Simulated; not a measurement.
Results of a calculation; reference values are marked as such.
Species: Yb+. Configuration: [Kr] 4d10 4f14 5s1.5 5p6 6s1.5 (fractional occupations, a model configuration). Level of theory: scalar-relativistic Kohn-Sham, AM05, spin-unpolarised, spherical densities, point nucleus (a radial shooting solver on a logarithmic mesh with Libxc functionals).

Normalised radial functions P(r) = r R(r), r in bohr:

r	5p	4f
0.003317	0.0096	0.0000
0.004496	0.0159	0.0000
0.006142	0.0264	0.0000
0.008324	0.0425	0.0000
0.01128	0.0669	0.0001
0.01529	0.1014	0.0003
0.02072	0.1455	0.0008
0.02831	0.1938	0.0023
0.03837	0.2249	0.0066
0.052	0.2075	0.0178
0.07047	0.1062	0.0452
0.09627	-0.0871	0.1083
0.1305	-0.2779	0.2298
0.1768	-0.3010	0.4333
0.2397	-0.0407	0.7094
0.3248	0.3495	0.9864
0.4437	0.4638	1.1459
0.6014	0.0697	1.1030
0.815	-0.5527	0.9017
1.105	-0.9353	0.6399
1.509	-0.8695	0.3933
2.045	-0.5333	0.2139
2.772	-0.2187	0.1005
3.756	-0.0566	0.0395
5.091	-0.0080	0.0116
6.955	-0.0005	0.0021
9.426	0.0000	0.0002

5p: eigenvalue -36.951 eV, 3 radial nodes at r = 0.0847, 0.247, 0.623 bohr, <r> = 1.43 bohr, 90 % of the charge inside 2.11 bohr. 4f: eigenvalue -12.950 eV, 0 radial nodes, <r> = 0.772 bohr, 90 % of the charge inside 1.35 bohr.

Time and hardware: the run behind this took 0.16 s of wall time on one thread (processor not recorded).
